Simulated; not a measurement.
The numbers below are computed, except where a source is named.
Species: the einsteinium ion Es4+. Configuration: [Xe] 4f14 5d10 5f(up 5, down 5) 6p6 6s(up 0.5, down 0.5) (fractional occupations, a model configuration). Code: a radial shooting solver on a logarithmic mesh with Libxc functionals. Model: scalar-relativistic Kohn-Sham, SCAN, spin-polarised, spherical densities, finite nucleus; meta-GGA in the generalised Kohn-Sham scheme; Fermi nuclear charge, rms radius 5.85 fm (estimated from 0.836 A^(1/3) + 0.57 fm).

Unscreened Slater integrals over Kohn-Sham orbitals (eV). They are taken over the spin-up orbitals.

integral,value
"F0(5f,5f)",23.301
"F2(5f,5f)",11.645
"F4(5f,5f)",7.6274
"F6(5f,5f)",5.6088
"F0(5f,6p)",18.139
"F2(5f,6p)",7.9391
"G2(5f,6p)",4.9579
"G4(5f,6p)",3.7181
"F0(5f,6s)",20.865
"G3(5f,6s)",6.3800
"F0(5f,5d)",26.783
"F2(5f,5d)",12.944
"F4(5f,5d)",8.4182
"G1(5f,5d)",15.581
"G3(5f,5d)",9.6606
"G5(5f,5d)",6.9087
"F0(6p,6p)",15.943
"F2(6p,6p)",8.7877
"F0(6p,6s)",17.369
"G1(6p,6s)",10.774
"F0(6p,5d)",19.403
"F2(6p,5d)",6.4527
"G1(6p,5d)",1.8207
"G3(6p,5d)",1.7600
"F0(6s,6s)",19.502
"F0(6s,5d)",22.936
"G2(6s,5d)",3.9037
"F0(5d,5d)",32.383
"F2(5d,5d)",17.132
"F4(5d,5d)",11.698

Derived for the open shells (J is the average intra-shell exchange parameter used in DFT+U). 5f: F4/F2 = 0.655, F6/F2 = 0.482, J = (286 F2 + 195 F4 + 250 F6)/6435 = 0.9666 eV.

The run behind this took 0.23 s (wall time) on one thread (processor not recorded).
